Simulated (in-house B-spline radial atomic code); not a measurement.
Radial electron density of Og, [Rn] 5f14 6d10 7s2 7p6. Method: Dirac-Hartree-Fock, average of configuration, Fermi nucleus of rms radius 6.13519 fm. Calculated with an all-electron radial atomic-structure program (B-spline basis).

Columns: r (bohr), 4πr²n(r) (electrons per bohr), bar.

```
0.000169    14.67 ###
0.000214    20.26 ####
0.000271     27.3 #####
0.000343    36.11 ######
0.000433    46.82 ########
0.000548    60.01 ###########
0.000692    75.64 ##############
0.000875    94.07 #################
 0.00111    115.5 #####################
  0.0014    138.5 #########################
 0.00177    163.1 #############################
 0.00224    187.4 ##################################
 0.00283    208.7 #####################################
 0.00358    224.3 ########################################
 0.00452    231.2 #########################################
 0.00571    227.6 #########################################
 0.00723    214.6 ######################################
 0.00914    197.8 ###################################
  0.0115    186.7 #################################
  0.0146    190.3 ##################################
  0.0185    210.7 ######################################
  0.0233    234.2 ##########################################
  0.0295    240.8 ###########################################
  0.0373    222.3 ########################################
  0.0472    202.9 ####################################
  0.0596    215.3 #######################################
  0.0754    245.4 ############################################
  0.0953    236.9 ##########################################
   0.121    190.1 ##################################
   0.152    179.6 ################################
   0.193    198.4 ####################################
   0.244    163.2 #############################
   0.308    100.9 ##################
   0.389    85.03 ###############
   0.492    84.55 ###############
   0.622    62.37 ###########
   0.787    39.52 #######
   0.995    26.68 #####
    1.26    17.64 ###
    1.59    10.81 ##
    2.01    6.286 #
    2.54    3.494 #
    3.21    1.747 
    4.06    0.717 
    5.14   0.2175 
     6.5  0.04395 
    8.21 0.005224 
    10.4 0.0002985
```

On this grid the curve has 4 maxima, near 0.00452, 0.0295, 0.0754, 0.193 bohr.

The 7s1/2 radial function P(r) = rR(r), positive near the nucleus, with its small component Q(r) (sign convention: Q ≈ (P' + κP/r)/2c):

```tsv
r (bohr)	P	Q
0.000169	0.03404	-0.01351
0.000271	0.04506	-0.02129
0.000433	0.0576	-0.02994
0.000692	0.07138	-0.03961
0.00111	0.08519	-0.05014
0.00177	0.09563	-0.06042
0.00283	0.09684	-0.06861
0.00452	0.07893	-0.07082
0.00723	0.03043	-0.06143
0.0115	-0.04871	-0.03568
0.0185	-0.1253	0.004883
0.0295	-0.1032	0.03715
0.0472	0.07451	0.02788
0.0754	0.179	-0.01679
0.121	-0.1132	-0.02054
0.193	-0.1776	0.0185
0.308	0.3258	0.001844
0.492	-0.138	-0.01277
0.787	-0.3765	0.00836
1.26	0.6518	0.003265
2.01	0.7827	-0.003167
3.21	0.2523	-0.00131
5.14	0.02703	-0.0001333
8.21	0.0009677	-3.969e-06
```

Run time: a run of the calculation behind this needed 3.4 s (wall time) on one thread (processor not recorded).
